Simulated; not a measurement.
Geometry optimisation, RKS PBE/cc-pVDZ.

Input:

```yaml
crystal:
  periodic: [false, false, false]
  atoms:
    - { symbol: B, position_ang: [-0.089036, -0.321461, -0.238186] }
    - { symbol: H, position_ang: [-0.508521, -0.617079, 0.851319] }
    - { symbol: O, position_ang: [1.229765, -0.360544, -0.583878] }
    - { symbol: H, position_ang: [1.784629, -0.596801, 0.181837] }
    - { symbol: F, position_ang: [-0.975851, -0.064788, -1.223153] }
    - { symbol: O, position_ang: [-0.357626, 1.923927, 1.063569] }
    - { symbol: C, position_ang: [0.795356, 2.163854, 1.865431] }
    - { symbol: H, position_ang: [1.492899, 1.291709, 1.899854] }
    - { symbol: H, position_ang: [1.339467, 3.011258, 1.403353] }
    - { symbol: H, position_ang: [0.539785, 2.446256, 2.912776] }
    - { symbol: H, position_ang: [-0.812467, 1.127368, 1.44258] }
basis:
  gaussian: { orbitals: cc-pVDZ }
hamiltonian:
  xc: pbe
relax:
  f_tol: 0.03
  max_steps: 50
```

Run as:

```bash
$ dft run input.yaml --threads 2 --pin off --max-ram 3072MiB --backend cpu --events-out ev --progress --plain --runs-dir out
```

**Question.** Where does it end, and by what steps?

**Answer.** It did not converge within its limit. After 49 steps the energy has fallen by 0.171 eV; H8 moved furthest, 1.85 Å.

| step | energy less start (eV) | largest force component (eV/Å) | accepted |
| --- | --- | --- | --- |
| 0 | 0.0000 | 0.593 | yes |
| 2 | -0.0315 | 0.269 | yes |
| 4 | -0.0433 | 0.141 | yes |
| 6 | -0.0607 | 0.205 | yes |
| 8 | -0.0566 | 0.525 | no |
| 10 | -0.0789 | 0.036 | yes |
| 12 | -0.0852 | 0.076 | yes |
| 14 | -0.0871 | 0.167 | no |
| 16 | -0.0887 | 0.043 | yes |
| 18 | -0.0897 | 0.099 | yes |
| 20 | -0.0909 | 0.037 | yes |
| 22 | -0.0917 | 0.087 | yes |
| 24 | -0.0928 | 0.080 | yes |
| 26 | -0.0940 | 0.202 | yes |
| 28 | -0.0961 | 0.081 | yes |
| 30 | -0.0975 | 0.106 | yes |
| 32 | -0.1001 | 0.226 | yes |
| 34 | -0.1116 | 0.100 | yes |
| 36 | -0.1237 | 0.495 | yes |
| 38 | -0.1433 | 0.337 | yes |
| 40 | -0.1536 | 0.233 | yes |
| 42 | -0.1609 | 0.083 | yes |
| 44 | -0.1619 | 0.048 | yes |
| 46 | -0.1649 | 0.176 | yes |
| 48 | -0.1675 | 0.133 | yes |
| 49 | -0.1709 | 0.043 | yes |

```xyz
11
Properties=species:S:1:pos:R:3
B 0.254 -0.256 0.097
H 1.065 -0.679 0.904
O 0.493 -0.132 -1.254
H 1.450 -0.181 -1.429
F -1.076 -0.280 0.439
O 0.488 1.781 0.710
C 0.521 1.911 2.142
H -0.205 1.229 2.638
H 1.544 1.636 2.462
H 0.322 2.958 2.453
H -0.416 2.016 0.413
```

Run time: 76 s on 2 threads of Arm Neoverse V2 (shared host), peak memory 0.15 GiB.
